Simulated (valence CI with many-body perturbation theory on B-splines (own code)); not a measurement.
## Ds³⁸⁺: what the settings do

Calculated by valence CI with perturbative core correlation (CI+MBPT): four valence electrons over a frozen Dirac-Fock core [Xe] 4f14, a basis of 6 s, 6 p, 5 d, 5 f, 1 g functions for each j, with the one-electron correlation potential Σ1, the two-electron term Σ2, the three-electron term Σ3, Breit, model QED; selected CI, second order for the rest, scaled by the run's own slope (own B-spline code, finite nucleus).

The last digits are not significant, and no measured levels were compared; by estimate large intervals hold to a few tenths of a per cent, small ones and those within an open d or f shell to about a per cent. Only levels of the ground parity were solved; by the run's estimate the other parity begins above the list, which can be wrong where configurations are misplaced.

The reference run has the lowest level (5d3/2^4) J=0 and an ionisation energy of 1371.25 eV. Its largest variational space holds 8316 state functions.

Levels are named by their leading jj configuration (3d3/2^4 stands for four electrons in 3d with j = 3/2), which in mixed levels can hold well under half, so a name can repeat and another be missing. Letters in brackets count levels of one name in rising energy.

Changed runs:
A. size limit of the variational space 10000 → 1500; second order for the rest on → off
B. orbitals per symmetry with explicit Σ2 and valence Breit (the others get mean screening factors) 5 → 3; QED terms on → off
C. scale of Σ1 1 → 0.9
D. factor on the speed of light 1 → 1.1 (bad on purpose)

Excitation energies of the reference run in cm⁻¹, and shifts in cm⁻¹:

```tsv
Level	Reference	A	B	C	D
(5d3/2^3 5d5/2) J=1	264077	+180	-615	-212	-51612
(5d3/2^3 5d5/2) J=4	297610	+516	-593	-213	-51651
(5d3/2^3 5d5/2) J=2	304514	+481	-625	-215	-52520
(5d3/2^3 5d5/2) J=3	312025	+490	-611	-214	-52293
(5d3/2^2 5d5/2^2) J=2 [a]	550124	+296	-1205	-420	-102436
(5d3/2^2 5d5/2^2) J=0 [a]	551484	0	-1186	-422	-103277
(5d3/2^2 5d5/2^2) J=4 [a]	561312	+332	-1204	-424	-103408
(5d3/2^2 5d5/2^2) J=3 [a]	563837	+411	-1214	-424	-103524
(5d3/2^2 5d5/2^2) J=5	575907	+267	-1195	-424	-103156
(5d3/2^2 5d5/2^2) J=6	586058	+201	-1192	-424	-103213
(5d3/2^2 5d5/2^2) J=1	586539	+292	-1211	-425	-103779
(5d3/2^2 5d5/2^2) J=3 [b]	593630	+549	-1198	-423	-103064
Ionisation energy (eV)	1371.25	+0.00042	-0.09	-0.27	-3.06
```

Timing: 4 timed runs behind this took 51 to 61 s of wall time each, on one thread of Arm Neoverse V1. The hosts were shared with other jobs.
